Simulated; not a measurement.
Reactions of C3H9OSb, SMILES `CC[O][SbH][CH3]`.

Computed with an electronic-structure code on PBE0-D4/def2-TZVP structures; ΔE is electronic, products minus reactants. CCSD(T)/CBS adds triple-zeta CCSD(T) − MP2 to the extrapolated MP2 energy (def2 sets, frozen cores). This one scheme is used for every species. DFT in def2-TZVPP. def2 core potentials past Kr. For Ge, Sb outer-core shells are correlated without core-valence functions, which leaves a few kJ/mol of doubt a bond. Scalar relativity is left out up to krypton. Each species was taken in one conformer, which may not be the lowest.

```csv
reaction,CCSD(T)/CBS(def2) (kcal/mol)
`CC[O][SbH][CH3]` + `CCN` → `[CH3][SbH][CH2]N` + `CCOC`,?
`CC[O][SbH][CH3]` + SiH₄ → `CC[O][SbH][SiH3]` + CH₄,-10.6
`CC[O][SbH][CH3]` + `[CH3][GeH]([F])[SiH3]` → `[CH3][SbH][SiH3]` + `CC[O][GeH]([CH3])[F]`,-15.3
`CC[O][SbH][CH3]` + CH₃NH₂ → `[CH3][SbH][CH2]N` + `CCO`,8.5
`CC[O][SbH][CH3]` + `CC(=O)[SiH3]` → `[CH3][SbH][C](C)=O` + `CCO[SiH3]`,?
`CC[O][SbH][CH3]` + `[SiH3]B1CN1` → `CC[O][SbH][SiH3]` + `CB1CN1`,-11.2
`CC[O][SbH][CH3]` → `[CH3][SbH][OH]` + `C=C`,?
`CC[O][SbH][CH3]` + H₂O → `[CH3][SbH][OH]` + `CCO`,1.9
`CC[O][SbH][CH3]` + CH₃OH → `CC[O][SbH][O]C` + CH₄,-13.1
`CC[O][SbH][CH3]` + `C=O` → `[CH3][SbH2]` + `CCOC=O`,-8.7
```

**Question.** Fill in the missing values. (Best estimate.)

**Answer.** The program gave: `CC[O][SbH][CH3]` + `CCN` → `[CH3][SbH][CH2]N` + `CCOC`: +19.5 kcal/mol; `CC[O][SbH][CH3]` + `CC(=O)[SiH3]` → `[CH3][SbH][C](C)=O` + `CCO[SiH3]`: -21.4 kcal/mol; `CC[O][SbH][CH3]` → `[CH3][SbH][OH]` + `C=C`: +15.7 kcal/mol.

Largest T1 diagnostic: 0.015, for `[CH3][SbH][C](C)=O`.

Wall times of runs on species here (3 to 15 atoms): PBE0-D4/def2-TZVPP single point (25 runs), 0.2 to 8 s each on 2 to 4 threads, plus one NVIDIA H100 GPU for 4 of the runs; PBE0-D4/def2-TZVP vibrational analysis (18 runs), 0.8 s to 5.2 min each on 2 to 4 threads. They ran on various AMD EPYC, Arm Neoverse and Intel Xeon processors (where recorded). Some hosts and some GPUs were shared, and the program was a development build.
